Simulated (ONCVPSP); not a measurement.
W: ONCV pseudisation with PBE, scalar-relativistic reference atom.

```json
{
 "Element": "W",
 "Generator": "ONCVPSP 4.0.1",
 "Type": "optimised norm-conserving Vanderbilt (ONCV)",
 "Functional": "PBE",
 "Relativity": "scalar-relativistic",
 "Frozen core": "[Kr] 4d10 4f14",
 "Valence charge": "14",
 "Reference configuration": "5s2 5p6 5d4 6s2",
 "Partial waves": "5s+6s: rc 1.50 bohr, ncon 4, nbas 9, qcut 9.2 1/bohr, 2 projectors; 5p: rc 1.30 bohr, ncon 5, nbas 8, qcut 5.6 1/bohr, 1 projector; 5d: rc 2.45 bohr, ncon 3, nbas 8, qcut 5.7 1/bohr, 1 projector; f scattering state at 0.21 Ha: rc 2.50 bohr, ncon 4, nbas 8, qcut 3.9 1/bohr, 3 projectors, debl 2.7 Ha",
 "Local potential": "polynomial inside 1.15 bohr (lpopt 4, dvloc0 3 Ha)",
 "Core correction": "Teter function, fcfact 3.25, rcfact 1.35"
}
```

(1) Is a potential produced?

Results:

(1) No. ONCVPSP 4.0.1 stopped with "ERROR pspot: first pseudo wave function has node, program will stop": the optimised pseudo-wave of the first projector has a node, so the radial equation cannot be inverted for a potential. It happened in the s channel.

Cost: the ONCVPSP run behind this lasted 0.47 s of wall time on one thread (processor not recorded).
